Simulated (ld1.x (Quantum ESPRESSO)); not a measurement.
LDA (PZ) RRKJ dataset for Ag (Z = 47), fully relativistic all-electron reference.

- Element: Ag (Z = 47)
- Generator: ld1.x (Quantum ESPRESSO) 7.5
- Type: norm-conserving RRKJ (Kleinman–Bylander form)
- Functional: LDA (PZ)
- Relativity: fully relativistic
- Frozen core: [Ar] 3d10
- Valence charge: 19
- Reference configuration: 4s2 4p6 4d10 5s1 5p0
- Partial waves: 4p (bound): rc 1.10 bohr; 4d (bound): rc 1.35 bohr; 4s (bound): rc 1.00 bohr
- Local potential: the s channel
- Core correction: a·sin(br)/r model core inside 0.75 bohr

Open shells are filled in proportion to 2j + 1 (rel_dist='average').

Occupied shells without a wave of their own: 5s. They enter only through the test configuration that unscreens the potential, and ld1.x also counts them in the model core charge.

(1) Tests: 4s2 4p6 4d10 5s0 5p0; 4s2 4p6 4d9 5s0 5p0; 4s2 4p6 4d8 5s0 5p0; 4s2 4p6 4d9 5s2 5p0; 4s2 4p6 4d9 5s1 5p0; 4s2 4p6 4d7 5s0 5p0; 4s2 4p6 4d10 5s0 5p1. Which has the largest error in its energy relative to the reference configuration, and how large is it?

Answers

(1) 4s2 4p6 4d7 5s0 5p0, with -955 meV (all-electron minus pseudo) on +118.84 eV.

A Bessel basis up to 400 Ry misses an occupied level by 0.10 Ry, so cutoffs and ghosts were not judged. ld1.x takes every shell without a wave as core, so the model core holds the 5s electrons as well and exchange and correlation see them twice. This cancels in the reference configuration, but the file is broken for other ones, and its errors say nothing about a proper core correction.

The run behind this needed 1.9 s of wall time on one thread (processor not recorded).
